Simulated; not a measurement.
**Ligand exchange: BBrF2 + NaOH → B(OH)F2 + NaBr**

Species: BBrF2 `FB(F)Br`, singlet; NaOH `[OH][Na]`, singlet; B(OH)F2 (difluorohydroxyborane), singlet; NaBr, singlet. The partners trade Br for OH: B–Br and Na–OH bonds give way to B–OH and Na–Br.

Shapes, held fixed at every level: PBE0-D4/def2-TZVP. Programs: an electronic-structure code. The zero-point and thermal change to 298 K, harmonic and unscaled (PBE0-D4/def2-TZVP), is +7.4 kJ/mol.

(1) Estimate ΔH(298 K) of this reaction.

Answers

(1) The highest level, CCSD(T)/def2-TZVPP, gives ΔH(298 K) = -234.6 kJ/mol; the levels span -284.2 to -220.8. The column of differences is taken from that level and isn't an error. No measured value is set beside it here. Relativity is left out for Br. Outer-core shells of Br, Na are correlated, in sets that cover them unevenly. Core time is wall time times threads, on shared x86 and Arm servers, and rough.

```csv
level,kind,ΔH(298 K) (kJ/mol),less CCSD(T)/def2-TZVPP,core time (sum over the molecules)
HF/def2-TZVPP,Hartree–Fock,-284.2,-49.6,–
SPW92/def2-TZVPP,LDA,-227.9,+6.7,6.8 s
PBE-D4/def2-TZVPP,GGA,-220.8,+13.8,12 s
PBE0-D4/def2-TZVPP,global hybrid,-238.9,-4.3,13 s
wB97X-V/def2-TZVPP,range-separated hybrid,-236.2,-1.6,36 s
CCSD(T)/def2-SVP,coupled cluster or CI,-257.9,-23.3,11 s
CCSD/def2-SVP,coupled cluster or CI,-262.7,-28.1,–
CCSD(T)/def2-TZVPP,coupled cluster or CI,-234.6,0.0,80 s
```

Run times: 28 timed runs behind this (inputs of 2 to 5 atoms) took 0.31 to 24 s of wall time each (median 1.2 s), on 2 to 4 threads of various AMD EPYC, Arm Neoverse and Intel Xeon processors. Of these: CCSD(T)/def2-SVP single point (4 runs), 0.31 to 1.4 s each; PBE0-D4/def2-TZVP vibrational analysis (4 runs), 5.5 to 24 s each. Each time covers all that its run computed. The hosts were shared, so the times are rough. The program was a development build.
